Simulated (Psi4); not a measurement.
Intended: H$_{9}$Si$_{4}$, doublet, geometry from GFN2-xTB, PBE/6-31G (Psi4).

The Psi4 input:
```
memory 2 GB

molecule {
0 2
Si    2.10288089    1.55719553   -0.11006786
Si    1.30728363   -0.58975912   -0.25081520
Si   -0.80060273   -1.31732844    0.33452500
Si   -2.50338092    0.19889281   -0.03058452
H     3.29785080    1.73855812   -0.94212433
H     2.47307820    2.06553323    1.21946439
H     1.07494532    2.47420315   -0.61499304
H     2.34335668   -1.53978860    0.21473441
H    -1.07562296   -2.54906831   -0.43306047
H    -0.89654999   -1.79639903    1.73096861
H    -3.82095604   -0.25713727    0.41463498
H    -2.24713462    1.46425884    0.66136842
H    -2.63549988    0.51382883   -1.45379673
symmetry d2h
}

set {
  basis 6-31g
  reference uks
}

energy('pbe')
print_variables()
```

It wrote (shortened):

```
Traceback (most recent call last):
  File "psi4", line 375, in <module>
  File "<string>", line 15, in <module>
  File "site-packages/psi4/driver/molutil.py", line 288, in geometry

RuntimeError:
Fatal Error: User specified point group (D2h) is not a subgroup of the highest detected point group (C1). If this is because the symmetry increased, try to start the calculation again from the last geometry, after checking any symmetry-dependent input, such as DOCC.
The most recent 5 function calls were:

psi::PsiException::PsiException(std::__cxx11::basic_string<char, std::char_traits<char>, std::allocator<char> >, char const*, int)
psi::Molecule::update_geometry()

Printing out the relevant lines from the Psithon --> Python processed input file:
    from psi4.driver.wrapper_database import database, db, DB_RGT, DB_RXN
    from psi4.driver.wrapper_autofrag import auto_fragments
    psi4_io = core.IOManager.shared_object()
    core.set_memory_bytes(2000000000)

--> geometry("""
    0 2
    Si    2.10288089    1.55719553   -0.11006786
    Si    1.30728363   -0.58975912   -0.25081520
    Si   -0.80060273   -1.31732844    0.33452500
    Si   -2.50338092    0.19889281   -0.03058452

!----------------------------------------------------------------------------------!
!                                                                                  !
! Fatal Error: User specified point group (D2h) is not a subgroup of the highest   !
!     detected point group (C1). If this is because the symmetry increased, try to !
!     start the calculation again from the last geometry, after checking any       !
!     symmetry-dependent input, such as DOCC.                                      !
! The most recent 5 function calls were:                                           !
! psi::PsiException::PsiException(std::__cxx11::basic_string<char,                 !
!     std::char_traits<char>, std::allocator<char> >, char const*, int)            !
! psi::Molecule::update_geometry()                                                 !
!                                                                                  !
!----------------------------------------------------------------------------------!
```

Question: What went wrong, and how is it mended?

Answer: A point group was forced that the molecule lacks. The program stops before any SCF cycle: `Fatal Error: User specified point group (D2h) is not a subgroup of the highest`. Mend: drop the line.
```diff
-symmetry d2h
 }
```
The mended run converges to -1162.53722 Eh.
